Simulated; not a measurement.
The numbers below are computed, except where a source is named.
Task: Species: the astatine ion At43+. Configuration: [Kr] 4d6. Level of theory: Dirac Kohn-Sham, LB94 model potential, spin-unpolarised, spherical densities, finite nucleus; open shells fill j = l - 1/2 first; Fermi nuclear charge, rms radius 5.5391 fm (a radial shooting solver on a logarithmic mesh with Libxc functionals). Some entries of the table are withheld. Estimate them.

orbital,occ.,eigenvalue (eV),<1/r> (bohr^-1),r(max) (bohr)
1s1/2,2,-97975.11,107.2,0.009295
2s1/2,2,-19410.09,26.71,0.05450
2p1/2,2,(1),26.71,0.03956
2p3/2,4,(2),20.84,0.04766
3s1/2,2,-6222.692,9.859,0.1530
3p1/2,2,-5930.274,9.782,0.1422
3p3/2,4,-5329.103,8.255,0.1581
3d3/2,4,-4852.768,8.142,0.1223
3d5/2,6,-4725.683,7.811,0.1266
4s1/2,2,-2758.423,4.582,0.3292
4p1/2,2,-2629.961,4.512,0.3240
4p3/2,4,-2444.112,3.980,0.3509
4d3/2,4,-2238.857,3.867,(3)
4d5/2,2,-2200.139,3.753,(4)

Result: 
(1) 2p1/2 eigenvalue (eV): -18765.43
(2) 2p3/2 eigenvalue (eV): -16146.25
(3) 4d3/2 r(max) (bohr): 0.3341
(4) 4d5/2 r(max) (bohr): 0.3415

The calculation behind this took 0.17 s (wall time) on one thread (processor not recorded).
